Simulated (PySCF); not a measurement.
Compound: C3H8BNO2.
Cartesian coordinates in Å at the PBE0-D3(BJ)/def2-SVP level; atoms count from 1:
```
atom  x, y, z in Å
C1     2.364   -0.922   -0.179
N2     1.379   -0.425    0.423
B3     0.024   -0.277   -0.053
O4    -0.706   -1.392   -0.315
C5    -2.067   -1.299   -0.647
O6    -0.556    0.950   -0.173
C7     0.157    2.129    0.086
H8     2.335   -1.287   -1.227
H9     3.341   -1.030    0.328
H10   -2.405   -2.288   -0.989
H11   -2.245   -0.563   -1.448
H12   -2.675   -1.004    0.224
H13   -0.563    2.930    0.310
H14    0.752    2.437   -0.791
H15    0.843    2.009    0.940
```

Level of theory: core-valence-separated Tamm–Dancoff BHandHLYP/aug-pcX-1 (pcseg-1 on H) in PySCF, non-relativistic, gas phase, PBE0-D3(BJ)/def2-SVP geometry. The energies are unshifted.

(1) List the oxygen K-edge absorption lines.

(2) What does the C 1s absorption edge look like?

(3) What does the N 1s absorption edge look like?

## Answers

(1) 
```tsv
E (eV)	f	core hole on	main final orbital
532.64	0.0130	O4	LUMO (61 %)
532.82	0.0142	O6	LUMO (52 %)
533.47	0.0024	O4	LUMO+1 (32 %)
533.70	0.0030	O6	LUMO+1 (54 %)
533.76	0.0112	O6	spread
533.82	0.0121	O4	LUMO+2 (47 %)
534.07	0.0219	O4/O6	spread (2 roots, f summed)
534.69	0.0004	O4	LUMO+3 (64 %)
534.81	0.0036	O4/O6	LUMO+2 (2 roots, f summed)
```

The first line with a tenth or more of the strongest one's intensity is at 532.64 eV (f = 0.013), with the hole on O4 (boron-bound oxygen). The strongest listed is at 534.07 eV (f = 0.022, sum of 2; O4/O6).

(2) 
```json
{"E (eV)": "282.71", "f": "0.0693", "core hole on": "C1", "main final orbital": "LUMO (76 %)", "polarisation": "normal to the local trigonal plane"}
{"E (eV)": "286.66", "f": "0.0417", "core hole on": "C5/C7", "main final orbital": "LUMO+1/LUMO+2 (2 roots, f summed)", "polarisation": "–"}
{"E (eV)": "287.05", "f": "0.0090", "core hole on": "C1", "main final orbital": "LUMO+1 (57 %)", "polarisation": "in the local trigonal plane"}
{"E (eV)": "287.07", "f": "0.0208", "core hole on": "C5/C7", "main final orbital": "LUMO (2 roots, f summed)", "polarisation": "–"}
{"E (eV)": "287.35", "f": "0.0403", "core hole on": "C5/C7", "main final orbital": "spread (2 roots, f summed)", "polarisation": "–"}
{"E (eV)": "287.53", "f": "0.0514", "core hole on": "C5/C7", "main final orbital": "spread (2 roots, f summed)", "polarisation": "–"}
{"E (eV)": "287.77", "f": "0.0318", "core hole on": "C1", "main final orbital": "LUMO+4 (32 %)", "polarisation": "in the local trigonal plane"}
{"E (eV)": "287.79", "f": "0.0427", "core hole on": "C5/C7", "main final orbital": "spread (2 roots, f summed)", "polarisation": "–"}
{"E (eV)": "288.42", "f": "0.0056", "core hole on": "C5", "main final orbital": "LUMO+1 (62 %)", "polarisation": "–"}
{"E (eV)": "288.45", "f": "0.0034", "core hole on": "C1", "main final orbital": "spread", "polarisation": "mixed"}
```

The first line with a tenth or more of the strongest one's intensity is at 282.71 eV (f = 0.069), with the hole on C1 (C=N carbon), polarised normal to the local trigonal plane: a 1s→π* resonance. It is also the strongest listed.

(3) 
```json
{"E (eV)": "395.42", "f": "0.0561", "core hole on": "N2", "main final orbital": "LUMO (81 %)"}
{"E (eV)": "400.26", "f": "0.0033", "core hole on": "N2", "main final orbital": "LUMO+1 (59 %)"}
{"E (eV)": "400.69", "f": "0.0080", "core hole on": "N2", "main final orbital": "LUMO+4 (44 %)"}
{"E (eV)": "401.19", "f": "0.0007", "core hole on": "N2", "main final orbital": "LUMO+2 (61 %)"}
{"E (eV)": "401.28", "f": "0.0006", "core hole on": "N2", "main final orbital": "LUMO+3 (70 %)"}
{"E (eV)": "401.56", "f": "0.0022", "core hole on": "N2", "main final orbital": "spread"}
{"E (eV)": "401.92", "f": "0.0014", "core hole on": "N2", "main final orbital": "LUMO+5 (39 %)"}
```

The first line with a tenth or more of the strongest one's intensity is at 395.42 eV (f = 0.056), with the hole on N2 (C=N nitrogen). It is also the strongest listed.

Roots within 0.03 eV whose holes lie on the same, on equivalent or on shared atoms are summed into one line, and the highest roots are left out, as the search may have cut off their partners. Final orbitals are the ground state's empty Kohn–Sham orbitals. A dash: too weak, shared between unlike atoms, or no plane or axis to refer to.

Question: What is the summed oscillator strength of the listed O K lines, and their intensity-weighted mean energy?

Answer: Σf = 0.082 over 9 lines from 532.64 to 534.81 eV; the weighted mean is 533.55 eV. The strongest line holds 27 % of the sum.

The list ends where the root search ended, not at a threshold.

On Arm Neoverse N1, one thread, shared host with 64 logical CPUs at a one-minute load of 59, this took 64 s of wall time and 1.1 GiB of memory at its peak.

One conformer stands for the species.
